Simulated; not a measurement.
`CBCC[SiH3]` + `BB` → `BBC[SiH3]` + `CBC`  (formal exchange of groups at a C–C bond)

Program: an electronic-structure code. Geometries: PBE0-D4/def2-TZVP. ΔE: electronic, gas phase. CCSD(T)/CBS is the MP2 limit (def2-TZVPP, def2-QZVPP) plus CCSD(T) − MP2 in def2-TZVPP, frozen cores. DFT in def2-TZVPP. One conformer a species, not always the lowest.

`CBCC[SiH3]`:

```xyz
16

C    -2.058   -0.117    1.526
B    -0.506    0.020    1.517
C     0.276    0.699    0.351
C     0.608   -0.518   -0.555
Si    1.588   -0.009   -2.073
H    -2.413   -1.085    1.890
H    -2.548    0.122    0.579
H    -2.417    0.616    2.265
H     0.128   -0.472    2.414
H     1.207    1.182    0.659
H    -0.316    1.423   -0.218
H     1.188   -1.267   -0.004
H    -0.308   -1.020   -0.887
H     2.864    0.633   -1.656
H     0.805    0.974   -2.871
H     1.902   -1.181   -2.936
```

`BB`:

Cartesian coordinates in Å:
```
B 0.364 0.541 -0.487
B -0.365 -0.540 0.488
H 0.126 1.716 -0.432
H 1.176 0.211 -1.308
H 0.091 -0.846 1.556
H -1.392 -1.082 0.184
```

`BBC[SiH3]`:

Cartesian coordinates in Å:
```
B -0.700 -0.909 1.867
B -0.621 0.366 0.836
C 0.581 0.842 -0.011
Si 0.468 -0.058 -1.672
H -0.978 -2.019 1.505
H -0.544 -0.773 3.051
H -1.665 0.957 0.681
H 1.568 0.581 0.383
H 0.553 1.906 -0.265
H -0.854 0.170 -2.313
H 1.530 0.454 -2.577
H 0.661 -1.519 -1.485
```

`CBC`:

```xyz
10

C     0.964   -0.326    0.934
B    -0.107   -0.532   -0.178
C    -0.901    0.637   -0.832
H     1.938   -0.418    0.426
H     0.965   -1.112    1.694
H     0.950    0.655    1.415
H    -0.334   -1.654   -0.550
H    -1.100    0.494   -1.897
H    -0.483    1.632   -0.662
H    -1.893    0.623   -0.350
```

```json
{"level": "PBE-QIDH", "ΔE (kJ/mol)": "-78.2"}
{"level": "revPBE", "ΔE (kJ/mol)": "-82.0"}
{"level": "CAM-B3LYP", "ΔE (kJ/mol)": "-77.9"}
{"level": "CCSD/CBS(def2)", "ΔE (kJ/mol)": "-74.3"}
```

Q: What does CCSD(T)/CBS give? (Estimate.)

A: The calculation gave: -74.6 kJ/mol. The listed levels differ from it by -3.6, -7.4, -3.3, 0.3 kJ/mol.

Largest T1 diagnostic among the species: 0.012.

Leaving LDA and LC-ωPBE aside and taking each functional with its dispersion term where it has one, the values, not all of them listed here, spread over 7.8 kJ/mol, from B97M-V to ωB97X-V.

CCSD(T)/CBS has its own doubt, a few kJ/mol and more with outer-core shells, so smaller differences from it don't rank the levels.

Wall-clock times of runs on species here (6 to 16 atoms): LC-wPBE/def2-TZVPP single point (3 runs), 0.8 to 4.2 s each; PBE0-D4/def2-TZVPP single point (4 runs), 0.75 to 4.3 s each; B97M-V/def2-TZVPP single point (4 runs), 2.3 to 16 s each; MP2/def2-QZVPP single point (4 runs), 3.2 to 35 s each; PBE0-D4/def2-TZVP vibrational analysis (4 runs), 17 s to 3.5 min each; CCSD(T)/def2-TZVPP single point (4 runs), 2.3 s to 9.7 min each. They ran on 2 to 4 threads of Arm Neoverse V1 or Intel Xeon 6975P-C (where recorded). Some hosts were shared, and the program was a development build.
